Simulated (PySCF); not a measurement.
## Levels of Bk(86+) from EOM-EA-GCCSD

Reference: closed-shell Bk(87+), [Ne]; one electron is added. Calculated with PySCF 2.14, two-component X2C-1e with screened spin-orbit coupling, an uncontracted even-tempered set (16 s from 21 bohr⁻², ratio 2.6; 14 p from 28 bohr⁻², ratio 2.6; 6 d from 29 bohr⁻², ratio 2.8; 3 f from 580 bohr⁻², ratio 2.8); frozen 1s2; the 48 highest virtual spinors dropped; of the others 52 kept and the rest restored at second order. No Breit or QED terms. Binding energies in eV.

```json
{"level": "3s1/2", "Koopmans": "13925.6", "second order": "13926.7", "EOM-CCSD": "13926.7"}
{"level": "3p1/2", "Koopmans": "13674.2", "second order": "13675.5", "EOM-CCSD": "13675.5"}
{"level": "3p3/2", "Koopmans": "12255.8", "second order": "12256.8", "EOM-CCSD": "12256.8"}
{"level": "3d3/2", "Koopmans": "11987.4", "second order": "11988.3", "EOM-CCSD": "11988.3"}
{"level": "3d5/2", "Koopmans": "11694.1", "second order": "11694.7", "EOM-CCSD": "11694.7"}
```

Electric-dipole lines between these computed levels:

```json
{"lower": "3s1/2", "upper": "3p1/2", "ΔE (eV)": "251.18", "vacuum wavelength (nm)": "4.936"}
{"lower": "3s1/2", "upper": "3p3/2", "ΔE (eV)": "1669.9", "vacuum wavelength (nm)": "0.7425"}
{"lower": "3p1/2", "upper": "3d3/2", "ΔE (eV)": "1687.2", "vacuum wavelength (nm)": "0.7349"}
{"lower": "3p3/2", "upper": "3d3/2", "ΔE (eV)": "268.46", "vacuum wavelength (nm)": "4.618"}
{"lower": "3p3/2", "upper": "3d5/2", "ΔE (eV)": "562.03", "vacuum wavelength (nm)": "2.206"}
```

For comparison, the ionisation energy of Bk(86+) is 13910 ± 240 eV (theoretical estimate listed by NIST; NIST Atomic Spectra Database, ionization energies).

Only part of the computed levels is shown.
